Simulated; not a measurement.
Two isomers of C3H5ClSn: A = `C#C[CH](Cl)[SnH3]`, B = `Cl[C]1=C[CH2][SnH2]1`.

Program: an electronic-structure code. Geometries: PBE0-D4/def2-TZVP. ΔE: electronic, gas phase. CBS: MP2 limit from def2 TZ/QZ plus the TZ coupled-cluster correction, frozen cores. DFT in def2-TZVPP. B3LYP here is the variant with VWN-RPA as its local correlation; programs differ in this. Elements past krypton have def2 core potentials. For Sn outer-core shells are correlated without core-valence functions, which leaves a few kJ/mol of doubt a bond.

Problem. Which is lower in electronic energy at CCSD(T)/CBS, and by how much? (An estimate is asked.)

Solution. The program gave: B, by 94.7 kJ/mol.

Problem. Give E(B) − E(A) in kJ/mol with r2SCAN-D4, HF/def2-TZVPP, MP2/def2-TZVPP, B3LYP-D4, ωB97M-V, PBE-D4, CCSD(T)/def2-TZVPP. (An estimate is asked.)

Solution. Computed: r2SCAN-D4 -99.7, HF/def2-TZVPP -63.8, MP2/def2-TZVPP -92.5, B3LYP-D4 -82.4, ωB97M-V -89.9, PBE-D4 -105.0, CCSD(T)/def2-TZVPP -91.1. None reverses the order clearly.

Largest T1 diagnostic: 0.013.

In def2-TZVPP, CCSD(T) changes the Hartree–Fock value by −27.3 kJ/mol (the triples alone add −4.3 kJ/mol) and MP2 changes it by −28.7 kJ/mol. From PBE to PBE0 (25 % exact exchange), in def2-TZVPP and without D4, E(B) − E(A) moves by −3.0 kJ/mol.

Wall-clock times of runs on species here (10 atoms): PBE-D4/def2-TZVPP single point (2 runs), 2.4 to 2.7 s each; B3LYP-D4/def2-TZVPP single point (2 runs), 4.6 to 5.5 s each; wB97M-V/def2-TZVPP single point (2 runs), 11 to 13 s each; CCSD(T)/def2-TZVPP single point (2 runs), 3.1 to 3.7 min each. They ran on 4 threads of Arm Neoverse V2. The hosts were shared with other jobs. The program was a development build.
